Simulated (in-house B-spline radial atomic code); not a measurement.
Ionisation energies along the 25-electron series, configuration [Ar] 3d7, as differences of self-consistent energies. Dirac energy differences include first-order Breit, QED and recoil terms. NIST's values go from ground level to ground level; the uncertainty of those that are theory runs from under 0.1 % in few-electron ions to several per cent in heavy many-electron ones. Computed with a B-spline radial code for spherical atoms: Dirac-Hartree-Fock, average of the configuration, finite nuclei.

```csv
ion,configuration after,ionisation energy (eV),IE/(q+1)² (eV),Breit and QED recoil part (eV),tabulated value (eV),computed minus tabulated (eV)
Th65+,[Ar] 3d6,7548.4,1.7329,-7.3972,7480,68
Pa66+,[Ar] 3d6,7767.9,1.7304,-7.7273,7690,78
U67+,[Ar] 3d6,7990.6,1.7281,-8.0672,7910,81
Np68+,[Ar] 3d6,8216.5,1.7258,-8.4168,8130,87
Pu69+,[Ar] 3d6,8445.7,1.7236,-8.7767,8360,86
Am70+,[Ar] 3d6,8678.2,1.7215,-9.1468,8590,88
Cm71+,[Ar] 3d6,8913.8,1.7195,-9.5272,8820,94
Bk72+,[Ar] 3d6,9152.8,1.7175,-9.9182,9050,103
Cf73+,[Ar] 3d6,9394.9,1.7157,-10.32,9290,105
Es74+,[Ar] 3d6,9640.4,1.7138,-10.733,9530,110
Fm75+,[Ar] 3d6,9889.1,1.7121,-11.156,9770,119
Md76+,[Ar] 3d6,10141.1,1.7104,-11.591,10020,121
No77+,[Ar] 3d6,10396.4,1.7088,-12.038,10270,126
Lr78+,[Ar] 3d6,10655.0,1.7073,-12.495,10520,135
Rf79+,[Ar] 3d6,10916.8,1.7058,-12.965,10780,137
Db80+,[Ar] 3d6,11182.0,1.7043,-13.446,11040,142
Sg81+,[Ar] 3d6,11450.5,1.7029,-13.94,11300,151
Bh82+,[Ar] 3d6,11722.3,1.7016,-14.445,11560,162
Hs83+,[Ar] 3d6,11997.4,1.7003,-14.963,11830,167
Mt84+,[Ar] 3d6,12275.9,1.6991,-15.494,12100,176
```

Where a p, d or f electron is removed, the computed value is a mean over both j, so part of the spin-orbit splitting enters the gap to the tabulated one, beside averaging over terms, missing correlation and the tabulated value's own uncertainty.

Timing: 40 timed runs behind this needed 0.34 to 0.89 s of wall time each (median 0.55 s), on one thread (processor not recorded).
